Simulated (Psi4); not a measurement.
Psi4 was given this input:
```
memory 2 GB

molecule mol {
0 1
  B     0.000084    0.000121   -0.000047
  N     1.256687   -0.376705   -0.534286
  H     1.862821   -1.040228   -0.091353
  H     1.660593    0.057151   -1.342027
  N    -0.472633   -0.602930    1.192296
  H     0.005575   -1.357157    1.646954
  H    -1.387980   -0.431700    1.562533
  N    -0.784558    0.978882   -0.657943
  H    -1.664703    1.302395   -0.305048
  H    -0.473198    1.474198   -1.471290
}

set basis def2-svp
set reference rhf
set freeze_core true

energy('fno-ccsd(t)')
print_variables()
```

Problem. Estimate the number of basis functions that FNO-CCSD(T)/def2-SVP (Psi4) returns for this input.

Solution. 86

Problem. What is the computed coupled-cluster correlation energy (without the perturbative part) (FNO-CCSD(T)/def2-SVP)?

Solution. -0.6307 Eh

Problem. Predict the nuclear repulsion energy from FNO-CCSD(T)/def2-SVP.

Solution. 118.1471 Eh

Problem. What MP2 correlation energy does FNO-CCSD(T)/def2-SVP give?

Solution. -0.5936 Eh
